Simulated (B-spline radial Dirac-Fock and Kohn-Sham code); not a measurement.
**X-ray lines that fill the M3 vacancy in At**

System: the free astatine atom in the configuration [Xe] 4f14 5d10 6s2 6p5.

Input file task.json (cfg lists n, l and occupation; rrms is the nuclear radius in fm):

```json
{"items": [{
  "Z": 85,
  "q": 0,
  "cfg": [[1, 0, 2], [2, 0, 2], [2, 1, 6], [3, 0, 2], [3, 1, 6], [3, 2, 10], [4, 0, 2], [4, 1, 6], [4, 2, 10], [4, 3, 14], [5, 0, 2], [5, 1, 6], [5, 2, 10], [6, 0, 2], [6, 1, 5]],
  "A": 210,
  "rrms": 5.5391,
  "do": ["binding", "quiet", "decay"],
  "holes": ["K", "L1", "L2", "L3", "M1", "M2", "M3", "M4", "M5", "N1", "N2", "N3", "N4", "N5", "N6", "N7"]
}]}
```

Command: `python xray_run.py task.json out`

These are calculated numbers from a radial finite-basis atomic code; the model is independent-particle radiative and Coulomb Auger rates from relativistic LDA hole-state orbitals, with Dirac-Fock energies.

```tsv
line	multipole	energy (eV)	width (meV)	share (%)
M3-M4	E1	512.7	0.137	0.164
M3-M5	E1	633.8	2.46	2.95
M3-N1	E1	2370.4	12.7	15.2
M3-N2	E2	2510.5	0.0381	0.0456
M3-N3	E2	2657.7	0.0320	0.0382
M3-N4	E1	2884.7	6.33	7.57
M3-N5	E1	2912.2	48.5	58.0
M3-N6	E2	3210.3	0.0945	0.113
M3-N7	E2	3216.6	0.559	0.669
M3-O1	E1	3217.1	2.94	3.52
M3-O4	E1	3375.3	1.07	1.28
M3-O5	E1	3379.2	8.24	9.87
M3-P1	E1	3399.0	0.480	0.574
```

The listed lines hold 100.0 % of the radiative rate. The radiative width is 0.0836 eV in the length form and 0.0829 eV in the velocity form; the two differ because the transition energies are not eigenvalue differences of the potential that gave the orbitals.
